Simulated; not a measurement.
Values are calculated unless marked as measured or tabulated.
All-electron atom: Re3+ in [Kr] 4d10 4f14 5s1 5p6 5d4 6d1 (not the ground configuration).

Level of theory: scalar-relativistic Kohn-Sham, MS2 meta-GGA, spin-polarised, spherical densities, finite nucleus; open shells are filled with parallel spins first (spin-orbit coupling, left out, can overturn this in heavy ions); meta-GGA in the generalised Kohn-Sham scheme; Fermi nuclear charge, rms radius 5.3698 fm (a radial shooting solver on a logarithmic mesh with Libxc functionals).

Energy parts (eV):
total: -453975.34
kinetic: 501518.13
electron-nucleus: -1120757.53
Hartree: 174190.40
exchange-correlation: -8926.33

Orbitals (lengths in bohr, moments of r in powers of bohr; r(max) is where P^2 peaks; r(90%) holds 90 % of the orbital's charge):
| orbital | occ. | eigenvalue (eV) | r(max) | <r^2> | r(90%) |
|---|---|---|---|---|---|
| 1s up | 1 | -71731.45 | 0.01124 | 0.0004478 | 0.0329 |
| 1s down | 1 | -71731.29 | 0.01124 | 0.0004478 | 0.0329 |
| 2s up | 1 | -12481.18 | 0.06447 | 0.006869 | 0.118 |
| 2s down | 1 | -12480.82 | 0.06447 | 0.006869 | 0.118 |
| 2p up | 3 | -10892.78 | 0.05304 | 0.005708 | 0.111 |
| 2p down | 3 | -10892.44 | 0.05304 | 0.005708 | 0.111 |
| 3s up | 1 | -2926.913 | 0.1817 | 0.04447 | 0.289 |
| 3s down | 1 | -2926.797 | 0.1817 | 0.04447 | 0.289 |
| 3p up | 3 | -2456.932 | 0.1802 | 0.04535 | 0.296 |
| 3p down | 3 | -2456.767 | 0.1802 | 0.04535 | 0.296 |
| 3d up | 5 | -1925.082 | 0.1470 | 0.03766 | 0.278 |
| 3d down | 5 | -1924.775 | 0.1470 | 0.03766 | 0.278 |
| 4s up | 1 | -646.8182 | 0.4127 | 0.2187 | 0.631 |
| 4s down | 1 | -646.4193 | 0.4128 | 0.2187 | 0.631 |
| 4p up | 3 | -492.3701 | 0.4330 | 0.2491 | 0.679 |
| 4p down | 3 | -492.0003 | 0.4332 | 0.2490 | 0.679 |
| 4d up | 5 | -298.5141 | 0.4433 | 0.2892 | 0.748 |
| 4d down | 5 | -297.9914 | 0.4435 | 0.2883 | 0.747 |
| 4f up | 7 | -84.0848 | 0.4171 | 0.4142 | 0.950 |
| 4f down | 7 | -83.0917 | 0.4168 | 0.4042 | 0.936 |
| 5s up | 1 | -126.9693 | 0.9361 | 1.184 | 1.47 |
| 5s down | 0 | -123.0017 | 0.9303 | 1.167 | 1.46 |
| 5p up | 3 | -87.9091 | 1.053 | 1.561 | 1.70 |
| 5p down | 3 | -83.4315 | 1.045 | 1.549 | 1.70 |
| 5d up | 4 | -41.9893 | 1.322 | 2.800 | 2.33 |
| 5d down | 0 | -37.5997 | 1.326 | 2.881 | 2.38 |
| 5f up | 0 | -13.0251 | 3.205 | 15.18 | 5.48 |
| 6s up | 0 | -34.3103 | 2.193 | 6.440 | 3.42 |
| 6s down | 0 | -31.2758 | 2.212 | 6.450 | 3.41 |
| 6p up | 0 | -25.3624 | 2.633 | 9.409 | 4.15 |
| 6d up | 1 | -15.5408 | 3.788 | 18.13 | 5.72 |

The highest occupied level is 6d up at -15.541 eV. The configuration is held as typed, so some empty levels lie below it. The electron density at the nucleus is 1.647e+06 e/bohr^3 (large components only). Spin moment in Bohr magnetons: 6. Summed over all electrons, <r^2> = 51.18 bohr^2, which gives a Langevin (diamagnetic) susceptibility term of -40.5 x 10^-6 cm^3/mol. The spin density at the nucleus is 957.3 e/bohr^3 (1s 3.1, 2s -0.9, 3s 2.1, 4s 7.9, 5s 945.0). The density falls to 0.001 e/bohr^3 at r = 4.64 bohr.

The calculation behind this took 0.37 s (wall time) on one thread (processor not recorded).
